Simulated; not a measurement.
# Nudged elastic band run: ClFH6W

input.yaml

```yaml
crystal:
  periodic: [false, false, false]
  atoms:
    - { symbol: W, position_ang: [0.093032, -0.258953, -0.067102] }
    - { symbol: F, position_ang: [0.83198, -0.313648, 1.621931] }
    - { symbol: H, position_ang: [1.203717, 0.011595, -1.288202] }
    - { symbol: H, position_ang: [0.021984, 1.248375, -0.781462] }
    - { symbol: H, position_ang: [-1.426172, 0.437311, -0.132804] }
    - { symbol: H, position_ang: [-1.165889, -1.337839, -0.285537] }
    - { symbol: H, position_ang: [0.450987, -1.60013, -0.999462] }
    - { symbol: Cl, position_ang: [1.22133, 2.865325, 2.410715] }
    - { symbol: H, position_ang: [1.411032, 1.700264, 2.889722] }
basis:
  gaussian: { orbitals: def2-SVP }
hamiltonian:
  xc: hf
neb:
  order_check: false
  images: 5
  f_tol: 0.03
  max_iterations: 60
  final_atoms:
    - { symbol: W, position_ang: [0.1544859, 0.20125352, 0.09044767] }
    - { symbol: F, position_ang: [0.74518437, 0.31606281, 2.52047562] }
    - { symbol: H, position_ang: [0.85776393, -1.2998208, 0.42554352] }
    - { symbol: H, position_ang: [-1.33060087, 0.38874254, 0.87744012] }
    - { symbol: H, position_ang: [-1.18451422, 0.19210339, -0.87690939] }
    - { symbol: H, position_ang: [0.19798663, -0.87468399, -1.16226854] }
    - { symbol: H, position_ang: [0.2647055, 0.75781979, -1.45570347] }
    - { symbol: Cl, position_ang: [1.62843107, 2.03820197, 0.37192418] }
    - { symbol: H, position_ang: [1.30855869, 1.03262076, 2.57684929] }
  initial_path:
    images:
      - { positions_ang: [[0.093032, -0.258953, -0.067102], [0.83198, -0.313648, 1.621931], [1.203717, 0.011595, -1.288202], [0.021984, 1.248375, -0.781462], [-1.426172, 0.437311, -0.132804], [-1.165889, -1.337839, -0.285537], [0.450987, -1.60013, -0.999462], [1.22133, 2.865325, 2.410715], [1.411032, 1.700264, 2.889722]] }
      - { positions_ang: [[0.0628448, -0.18169193, -0.03743411], [0.54442701, -0.15751524, 1.8193262], [1.37653797, -0.00662473, -0.84239297], [0.02151199, 1.39453864, -0.56099574], [-1.52319437, 0.2877822, -0.09034324], [-0.78246838, -1.4722945, -0.1357358], [0.31012039, -1.1232194, -1.23031193], [1.40640942, 2.5308322, 1.85487048], [1.22581217, 1.48049276, 2.59081612]] }
      - { positions_ang: [[0.0326576, -0.10443086, -0.00776621], [0.25687402, -0.00138248, 2.01672139], [1.54935894, -0.02484446, -0.39658394], [0.02103997, 1.54070228, -0.34052948], [-1.62021674, 0.13825341, -0.04788249], [-0.39904777, -1.60675001, 0.01406539], [0.16925379, -0.64630881, -1.46116186], [1.59148884, 2.1963394, 1.29902596], [1.04059234, 1.26072152, 2.29191024]] }
      - { positions_ang: [[0.0024704, -0.02716979, 0.02190168], [-0.03067897, 0.15475028, 2.21411659], [1.72217991, -0.04306419, 0.0492251], [0.02056796, 1.68686593, -0.12006322], [-1.71723911, -0.01127539, -0.00542173], [-0.01562715, -1.74120551, 0.16386659], [0.02838718, -0.16939821, -1.69201179], [1.77656826, 1.8618466, 0.74318143], [0.85537252, 1.04095028, 1.99300436]] }
      - { positions_ang: [[0.05314223, 0.04897131, 0.04475034], [0.22794215, 0.20852112, 2.31623627], [1.43404125, -0.46198306, 0.17466457], [-0.42982165, 1.25415813, 0.21243789], [-1.53966414, 0.05651754, -0.29591762], [0.05557744, -1.452365, -0.27817846], [0.10715995, 0.13967446, -1.61324235], [1.7271892, 1.92063173, 0.61942901], [1.00643457, 1.03817378, 2.18761934]] }
      - { positions_ang: [[0.10381407, 0.12511242, 0.06759901], [0.48656326, 0.26229197, 2.41835595], [1.14590259, -0.88090193, 0.30010404], [-0.88021126, 0.82145033, 0.544939], [-1.36208918, 0.12431046, -0.5864135], [0.12678204, -1.1635245, -0.7202235], [0.18593273, 0.44874712, -1.53447291], [1.67781014, 1.97941685, 0.4956766], [1.15749663, 1.03539727, 2.38223432]] }
      - { positions_ang: [[0.1544859, 0.20125352, 0.09044767], [0.74518437, 0.31606281, 2.52047562], [0.85776393, -1.2998208, 0.42554352], [-1.33060087, 0.38874254, 0.87744012], [-1.18451422, 0.19210339, -0.87690939], [0.19798663, -0.87468399, -1.16226854], [0.2647055, 0.75781979, -1.45570347], [1.62843107, 2.03820197, 0.37192418], [1.30855869, 1.03262076, 2.57684929]] }
```

Launched with:

```bash
$ dft run input.yaml --threads 1 --pin off --max-ram 2048MiB --backend cpu --events-out ev --progress --plain --runs-dir out
```

Output, in part (warnings, iteration lines):

```
NEB end point (image 0): max|allowed force component| = 2.592e-2 eV/Å (the criterion of neb.relax_end_points is 1.000e-2)
NEB end point (image 6): max|allowed force component| = 1.109e-2 eV/Å (the criterion of neb.relax_end_points is 1.000e-2)
NEB iter   1: max|band force component| = 1.298e1 eV/Å  barrier→ = 8.5569 eV  barrier← = 8.2540 eV  Δτ_max = 0.2000 Å  (545 SCF iters)
NEB iter   2: max|band force component| = 5.385e0 eV/Å  barrier→ = 5.1109 eV  barrier← = 4.8080 eV  Δτ_max = 0.2000 Å  (255 SCF iters)
NEB iter   3: max|band force component| = 3.407e0 eV/Å  barrier→ = 3.5261 eV  barrier← = 3.2231 eV  Δτ_max = 0.2000 Å  (227 SCF iters)
NEB iter   4: max|band force component| = 1.865e0 eV/Å  barrier→ = 2.3912 eV  barrier← = 2.0883 eV  Δτ_max = 0.2000 Å  (236 SCF iters)
NEB iter   5: max|band force component| = 1.559e0 eV/Å  barrier→ = 1.8031 eV  barrier← = 1.5002 eV  Δτ_max = 0.2000 Å  (228 SCF iters)
NEB iter   6: max|band force component| = 1.889e0 eV/Å  barrier→ = 1.5889 eV  barrier← = 1.2859 eV  Δτ_max = 0.1005 Å  (230 SCF iters)
NEB iter   7: max|band force component| = 8.370e-1 eV/Å  barrier→ = 1.4683 eV  barrier← = 1.1654 eV  Δτ_max = 0.1704 Å  (221 SCF iters)
NEB iter   8: max|band force component| = 1.067e0 eV/Å  barrier→ = 1.3610 eV  barrier← = 1.0581 eV  Δτ_max = 0.0870 Å  (233 SCF iters)
NEB iter   9: max|band force component| = 6.041e-1 eV/Å  barrier→ = 1.2699 eV  barrier← = 0.9669 eV  Δτ_max = 0.0869 Å  (221 SCF iters)
NEB iter  10: max|band force component| = 5.696e-1 eV/Å  barrier→ = 1.2380 eV  barrier← = 0.9350 eV  CI = image 4  Δτ_max = 0.1659 Å  (229 SCF iters)
NEB iter  11: max|band force component| = 1.611e0 eV/Å  barrier→ = 1.5583 eV  barrier← = 1.2554 eV  CI = image 4  Δτ_max = 0.0878 Å  (217 SCF iters)
NEB iter  12: max|band force component| = 2.140e0 eV/Å  barrier→ = 1.6297 eV  barrier← = 1.3268 eV  CI = image 4  Δτ_max = 0.1753 Å  (214 SCF iters)
NEB iter  13: max|band force component| = 3.185e0 eV/Å  barrier→ = 1.9040 eV  barrier← = 1.6011 eV  CI = image 4  Δτ_max = 0.2000 Å  (230 SCF iters)
NEB iter  14: max|band force component| = 3.638e0 eV/Å  barrier→ = 2.1870 eV  barrier← = 1.8841 eV  CI = image 4  Δτ_max = 0.2000 Å  (239 SCF iters)
NEB iter  15: max|band force component| = 2.630e0 eV/Å  barrier→ = 1.7480 eV  barrier← = 1.4450 eV  CI = image 4  Δτ_max = 0.1976 Å  (235 SCF iters)
NEB iter  16: max|band force component| = 1.779e0 eV/Å  barrier→ = 1.3085 eV  barrier← = 1.0056 eV  CI = image 4  Δτ_max = 0.1975 Å  (231 SCF iters)
NEB iter  17: max|band force component| = 1.104e0 eV/Å  barrier→ = 1.0169 eV  barrier← = 0.7140 eV  CI = image 4  Δτ_max = 0.1963 Å  (228 SCF iters)
NEB iter  18: max|band force component| = 8.373e-1 eV/Å  barrier→ = 0.9456 eV  barrier← = 0.6427 eV  CI = image 4  Δτ_max = 0.1641 Å  (227 SCF iters)
NEB iter  19: max|band force component| = 7.209e-1 eV/Å  barrier→ = 0.8999 eV  barrier← = 0.5970 eV  CI = image 4  Δτ_max = 0.1945 Å  (216 SCF iters)
NEB iter  20: max|band force component| = 1.171e0 eV/Å  barrier→ = 0.8839 eV  barrier← = 0.5810 eV  CI = image 2  Δτ_max = 0.2000 Å  (230 SCF iters)
NEB iter  21: max|band force component| = 1.147e0 eV/Å  barrier→ = 0.9521 eV  barrier← = 0.6491 eV  CI = image 2  Δτ_max = 0.2000 Å  (219 SCF iters)
NEB iter  22: max|band force component| = 6.291e-1 eV/Å  barrier→ = 1.1064 eV  barrier← = 0.8035 eV  CI = image 2  Δτ_max = 0.2000 Å  (220 SCF iters)
NEB iter  23: max|band force component| = 6.446e-1 eV/Å  barrier→ = 1.1405 eV  barrier← = 0.8376 eV  CI = image 2  Δτ_max = 0.2000 Å  (229 SCF iters)
NEB iter  24: max|band force component| = 7.105e-1 eV/Å  barrier→ = 1.0871 eV  barrier← = 0.7841 eV  CI = image 2  Δτ_max = 0.1007 Å  (221 SCF iters)
NEB iter  25: max|band force component| = 6.483e-1 eV/Å  barrier→ = 1.1738 eV  barrier← = 0.8709 eV  CI = image 2  Δτ_max = 0.2000 Å  (221 SCF iters)
NEB iter  26: max|band force component| = 5.921e-1 eV/Å  barrier→ = 1.3526 eV  barrier← = 1.0497 eV  CI = image 2  Δτ_max = 0.2000 Å  (221 SCF iters)
NEB iter  27: max|band force component| = 1.194e0 eV/Å  barrier→ = 1.3473 eV  barrier← = 1.0444 eV  CI = image 2  Δτ_max = 0.1006 Å  (230 SCF iters)
NEB iter  28: max|band force component| = 8.022e-1 eV/Å  barrier→ = 1.2060 eV  barrier← = 0.9031 eV  CI = image 2  Δτ_max = 0.2000 Å  (218 SCF iters)
NEB iter  29: max|band force component| = 1.337e0 eV/Å  barrier→ = 1.3986 eV  barrier← = 1.0957 eV  CI = image 2  Δτ_max = 0.0995 Å  (227 SCF iters)
NEB iter  30: max|band force component| = 4.741e-1 eV/Å  barrier→ = 1.2406 eV  barrier← = 0.9376 eV  CI = image 2  Δτ_max = 0.2000 Å  (222 SCF iters)
NEB iter  31: max|band force component| = 3.621e-1 eV/Å  barrier→ = 1.2557 eV  barrier← = 0.9528 eV  CI = image 2  Δτ_max = 0.2000 Å  (227 SCF iters)
NEB iter  32: max|band force component| = 4.447e-1 eV/Å  barrier→ = 1.2515 eV  barrier← = 0.9485 eV  CI = image 2  Δτ_max = 0.1003 Å  (229 SCF iters)
NEB iter  33: max|band force component| = 2.151e-1 eV/Å  barrier→ = 1.2498 eV  barrier← = 0.9469 eV  CI = image 2  Δτ_max = 0.1977 Å  (223 SCF iters)
NEB iter  34: max|band force component| = 1.975e-1 eV/Å  barrier→ = 1.2492 eV  barrier← = 0.9463 eV  CI = image 2  Δτ_max = 0.1929 Å  (223 SCF iters)
NEB iter  35: max|band force component| = 4.146e-1 eV/Å  barrier→ = 1.2489 eV  barrier← = 0.9460 eV  CI = image 2  Δτ_max = 0.1014 Å  (236 SCF iters)
NEB iter  36: max|band force component| = 3.347e-1 eV/Å  barrier→ = 1.2486 eV  barrier← = 0.9457 eV  CI = image 2  Δτ_max = 0.1011 Å  (217 SCF iters)
NEB iter  37: max|band force component| = 1.607e-1 eV/Å  barrier→ = 1.2485 eV  barrier← = 0.9455 eV  CI = image 2  Δτ_max = 0.1641 Å  (229 SCF iters)
NEB iter  38: max|band force component| = 4.078e-1 eV/Å  barrier→ = 1.2484 eV  barrier← = 0.9455 eV  CI = image 2  Δτ_max = 0.0837 Å  (213 SCF iters)
NEB iter  39: max|band force component| = 2.254e-1 eV/Å  barrier→ = 1.2484 eV  barrier← = 0.9454 eV  CI = image 2  Δτ_max = 0.0837 Å  (208 SCF iters)
NEB iter  40: max|band force component| = 9.142e-2 eV/Å  barrier→ = 1.2484 eV  barrier← = 0.9454 eV  CI = image 2  Δτ_max = 0.1679 Å  (208 SCF iters)
NEB iter  41: max|band force component| = 4.584e-1 eV/Å  barrier→ = 1.2483 eV  barrier← = 0.9454 eV  CI = image 2  Δτ_max = 0.0833 Å  (212 SCF iters)
NEB iter  42: max|band force component| = 1.898e-1 eV/Å  barrier→ = 1.2483 eV  barrier← = 0.9454 eV  CI = image 2  Δτ_max = 0.1677 Å  (200 SCF iters)
NEB iter  43: max|band force component| = 4.829e-1 eV/Å  barrier→ = 1.2483 eV  barrier← = 0.9454 eV  CI = image 2  Δτ_max = 0.0827 Å  (205 SCF iters)
NEB iter  44: max|band force component| = 5.322e-1 eV/Å  barrier→ = 1.2483 eV  barrier← = 0.9454 eV  CI = image 2  Δτ_max = 0.0411 Å  (191 SCF iters)
NEB iter  45: max|band force component| = 4.166e-1 eV/Å  barrier→ = 1.2483 eV  barrier← = 0.9454 eV  CI = image 2  Δτ_max = 0.0412 Å  (188 SCF iters)
NEB iter  46: max|band force component| = 3.558e-1 eV/Å  barrier→ = 1.2483 eV  barrier← = 0.9454 eV  CI = image 2  Δτ_max = 0.0827 Å  (189 SCF iters)
NEB iter  47: max|band force component| = 2.977e-1 eV/Å  barrier→ = 1.2483 eV  barrier← = 0.9454 eV  CI = image 2  Δτ_max = 0.0827 Å  (185 SCF iters)
NEB iter  48: max|band force component| = 3.538e-1 eV/Å  barrier→ = 1.2483 eV  barrier← = 0.9454 eV  CI = image 2  Δτ_max = 0.0411 Å  (185 SCF iters)
NEB iter  49: max|band force component| = 2.476e-1 eV/Å  barrier→ = 1.2483 eV  barrier← = 0.9454 eV  CI = image 2  Δτ_max = 0.0411 Å  (170 SCF iters)
NEB iter  50: max|band force component| = 2.240e-1 eV/Å  barrier→ = 1.2483 eV  barrier← = 0.9454 eV  CI = image 2  Δτ_max = 0.0823 Å  (182 SCF iters)
NEB iter  51: max|band force component| = 2.677e-1 eV/Å  barrier→ = 1.2483 eV  barrier← = 0.9454 eV  CI = image 2  Δτ_max = 0.0823 Å  (184 SCF iters)
NEB iter  52: max|band force component| = 1.805e-1 eV/Å  barrier→ = 1.2483 eV  barrier← = 0.9454 eV  CI = image 2  Δτ_max = 0.1659 Å  (183 SCF iters)
NEB iter  53: max|band force component| = 2.971e-1 eV/Å  barrier→ = 1.2483 eV  barrier← = 0.9454 eV  CI = image 2  Δτ_max = 0.0824 Å  (179 SCF iters)
NEB iter  54: max|band force component| = 2.751e-1 eV/Å  barrier→ = 1.2483 eV  barrier← = 0.9454 eV  CI = image 2  Δτ_max = 0.1661 Å  (178 SCF iters)
NEB iter  55: max|band force component| = 3.864e-1 eV/Å  barrier→ = 1.2483 eV  barrier← = 0.9454 eV  CI = image 2  Δτ_max = 0.0828 Å  (162 SCF iters)
NEB iter  56: max|band force component| = 4.109e-1 eV/Å  barrier→ = 1.2483 eV  barrier← = 0.9454 eV  CI = image 2  Δτ_max = 0.1680 Å  (168 SCF iters)
NEB iter  57: max|band force component| = 5.272e-1 eV/Å  barrier→ = 1.2483 eV  barrier← = 0.9454 eV  CI = image 2  Δτ_max = 0.0829 Å  (182 SCF iters)
NEB iter  58: max|band force component| = 2.311e-1 eV/Å  barrier→ = 1.2483 eV  barrier← = 0.9454 eV  CI = image 2  Δτ_max = 0.1678 Å  (177 SCF iters)
NEB iter  59: max|band force component| = 5.391e-1 eV/Å  barrier→ = 1.2483 eV  barrier← = 0.9454 eV  CI = image 2  Δτ_max = 0.0831 Å  (175 SCF iters)
NEB iter  60: max|band force component| = 2.813e-1 eV/Å  barrier→ = 1.2483 eV  barrier← = 0.9454 eV  CI = image 2  Δτ_max = 0.0828 Å  (176 SCF iters)
Error: NEB band did not converge after 60 iterations: max|band force component| = 2.81e-1 eV/Å (threshold 3.0e-2); raise `neb.max_iterations` in a new run, which can start from the last band evaluated (`neb.initial_path`, with `crystal.atoms` and `neb.final_atoms` set to its first and last images), …
```

It did not converge within its limit. The band didn't meet its force threshold, so its energies are provisional: the largest band force was still 0.28 eV/Å, and over the last iterations the top stayed at 1.25 eV. Neighbouring images lie up to 2.9 Å apart, so the band is torn or far too coarse. The orbitals stay closed-shell, which can raise the energy where a bond breaks towards radicals; this wasn't checked here.

Final band (atoms are numbered from 1 in the order of the input):

```csv
image,path coordinate (Å),energy (eV),Cl8–H9 (Å),W1–Cl8 (Å),F2–H9 (Å)
0,0.00,0.00,1.27,4.14,2.45
1,2.18,0.45,1.28,3.35,2.66
2,4.36,1.25,1.46,2.69,1.26
3,7.23,0.32,3.66,2.28,0.90
4,10.10,0.34,2.89,2.28,0.90
5,12.98,0.37,3.85,2.30,0.91
6,15.88,0.30,2.44,2.37,0.91
```

The run took 9.8 min on 1 thread of Arm Neoverse V1, on a shared host, peak memory 0.23 GiB.
